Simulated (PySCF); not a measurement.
Zr(C5H4F)Cl3, C5H4Cl3FZr (singlet state).
Bonds: Zr1–C2, Zr1–C4, Zr1–C5, Zr1–C6, Zr1–C7, Zr1–Cl12, Zr1–Cl13, Zr1–Cl14, C2–F3, C2–C4, C2–C7, C4–C5, C5–C6, C6–C7. Hydrogens: H8 on C4; H9 on C5; H10 on C6; H11 on C7.

The calculation used PBE0-D3(BJ)/def2-SVP geometry optimisation, gas phase, def2 core potentials past Kr in PySCF.

Task: Give the optimised bond lengths and angles.

Result: 
```csv
bond,length (pm)
Zr1–C2,253.7
"Zr1–C4, Zr1–C7",251.0
"Zr1–C5, Zr1–C6",247.0
"Zr1–Cl12, Zr1–Cl13, Zr1–Cl14",235.1
C2–F3,131.9
"C2–C4, C2–C7",141.1
"C4–C5, C6–C7",142.0
"C4–H8, C7–H11",108.8
C5–C6,141.5
"C5–H9, C6–H10",108.9
```

Bonds in one row agree within 1 pm and their mean is given. A selection of angles:
```csv
angle,degrees
C2–Zr1–C4,32.5
C2–Zr1–C5,53.9
C2–Zr1–Cl12,99.4
C2–Zr1–Cl13,142.0
C2–Zr1–Cl14,94.1
C4–Zr1–C5,33.2
C4–Zr1–C6,55.0
C4–Zr1–C7,54.8
C4–Zr1–Cl12,83.8
C4–Zr1–Cl13,123.3
C4–Zr1–Cl14,125.9
C5–Zr1–C6,33.3
C5–Zr1–Cl12,104.1
C5–Zr1–Cl13,92.2
C5–Zr1–Cl14,139.2
C6–Zr1–Cl12,136.5
C6–Zr1–Cl13,88.7
C6–Zr1–Cl14,109.2
C7–Zr1–Cl12,131.9
C7–Zr1–Cl13,116.6
Cl12–Zr1–Cl13,105.9
Zr1–C2–F3,119.1
Zr1–C2–C4,72.6
F3–C2–C4,125.1
C4–C2–C7,110.0
Zr1–C4–C2,74.9
Zr1–C4–C5,71.8
C2–C4–C5,106.5
Zr1–C5–C4,75.0
Zr1–C5–C6,73.6
C4–C5–C6,108.5
C2–C7–C6,106.6
```

Dihedral angles: C4–Zr1–C2–F3 -121° (anticlinal); C2–Zr1–C5–C4 38° (synclinal); C2–Zr1–C6–C5 77° (synclinal). The mirror-image conformer, all signs reversed, is as good.

Zr1 (zirconium bonded to 5 C and 3 Cl) has angles from 32.5° to 142.0°. The C–Zr distances run from 2.467 Å (Zr1–C5) to 2.537 Å (Zr1–C2), a spread of 0.070 Å. All 3 Cl–Zr bonds measure 2.349 to 2.353 Å.

Point group: near Cs, missed by 0.35 Å at most; the miss may be what the optimiser left on a soft mode. No PBE0-D3(BJ)/def2-SVP frequencies stand behind this structure, so it isn't proved a minimum.

Hardware: one thread of an AMD EPYC 7R43, shared host. Cost: 9.5 min of wall time, 1.2 GiB resident at most. This is the geometry optimisation.
